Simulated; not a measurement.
`FBB(F)F`. The species carries charge 0 and has multiplicity 1.

Cartesian coordinates in Å:
```
F -0.077 -0.072 -1.896
B -0.447 -0.354 -0.659
B 0.413 0.327 0.665
F 0.056 1.476 1.210
F 1.444 -0.288 1.217
H -1.389 -1.090 -0.537
```

**Question.** List the harmonic frequencies (cm⁻¹, unscaled) at PBE0-D4/def2-TZVP. (Best estimate.)

**Answer.** Computed: 46, 202, 214, 439, 623, 750, 847, 1109, 1250, 1371, 1403, 2588.

**Question.** Is this a minimum?

**Answer.** Yes, all 12 modes are real.

**Question.** Give the ideal-gas thermochemistry at 298.15 K and 1 bar (rigid rotor, harmonic oscillator; point group Cs, symmetry number 1).

**Answer.** Zero-point energy 64.8 kJ/mol; H(298) − E = 81.5 kJ/mol; entropy 317.7 J/(mol·K), of which translation 163.4, rotation 108.6, vibration 45.6; G(298) − E = -13.2 kJ/mol. Modes under 100 cm⁻¹ are hindered rotations or soft bends, so the harmonic entropy is rough.

**Question.** Rotational constants (cm⁻¹)?

**Answer.** 0.2958, 0.1024, 0.08294.

Wall-clock times of runs on this molecule (6 atoms): PBE0-D4/def2-TZVP relaxation, 59 s; PBE0-D4/def2-TZVP vibrational analysis, 63 s. They ran on 2 threads of Arm Neoverse V1. The hosts were shared, and the program was a development build.
